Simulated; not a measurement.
Gas-phase electronic energies from the program, PBE0-D4/def2-TZVP geometries. CBS: MP2 limit from def2 TZ/QZ plus the TZ coupled-cluster correction, frozen cores. DFT in def2-TZVPP. One conformer a species, not always the lowest. Close contacts that the SMILES don't draw, and that count in the energies: H···Al 1.93 Å in `F[SiH]1[AlH][SiH2]1`.

`F[SiH]1[AlH][SiH2]1` + `C[CH2][Al]([CH3])[OH]` → `C[SiH]1[AlH][SiH2]1` + `C[CH2][Al]([OH])[F]`  (redistribution)

| level | ΔE (kJ/mol) | difference from CCSD(T)/CBS |
| --- | --- | --- |
| PBE-D4 | -57.5 | 6.2 |
| ωB97X-V | -67.8 | -4.1 |
| B2PLYP | -65.8 | -2.1 |
| CAM-B3LYP | -66.5 | -2.8 |
| HF/def2-SVP | -102.9 | -39.2 |
| CCSD/def2-SVP | -89.8 | -26.1 |
| CCSD(T)/def2-TZVPP | -66.7 | -3.0 |
| SCS-MP2/def2-QZVPP | -68.0 | -4.3 |
| HF/CBS(def2) | -82.1 | -18.4 |
| CCSD/CBS(def2) | -67.3 | -3.6 |
| CCSD(T)/CBS | -63.7 | 0 |

Largest T1 diagnostic among the species: 0.016.

From BLYP to BHLYP (50 % exact exchange), in def2-TZVPP and without D4, ΔE moves by −9.4 kJ/mol. In def2-TZVPP, CCSD(T) changes the Hartree–Fock value by +16.4 kJ/mol (the triples alone add +3.6 kJ/mol) and MP2 changes it by +15.6 kJ/mol. At CCSD(T), def2-SVP lies −22.6 kJ/mol from the extrapolated value and def2-TZVPP −3.0 kJ/mol.

CCSD(T)/CBS has its own doubt, a few kJ/mol and more with outer-core shells, so smaller differences from it don't rank the levels.

Wall times of runs on species here (8 to 14 atoms): PBE-D4/def2-TZVPP single point (4 runs), 1.8 to 4.6 s each; CCSD(T)/def2-SVP single point (4 runs), 2.7 to 4.6 s each; PBE0-D4/def2-TZVP relaxation (4 runs), 32 s to 1.7 min each; PBE0-D4/def2-TZVP vibrational analysis (4 runs), 1.8 to 3.9 min each. They ran on 2 to 4 threads of Arm Neoverse V1 or Arm Neoverse V2 (where recorded). Some hosts were shared, and the program was a development build.
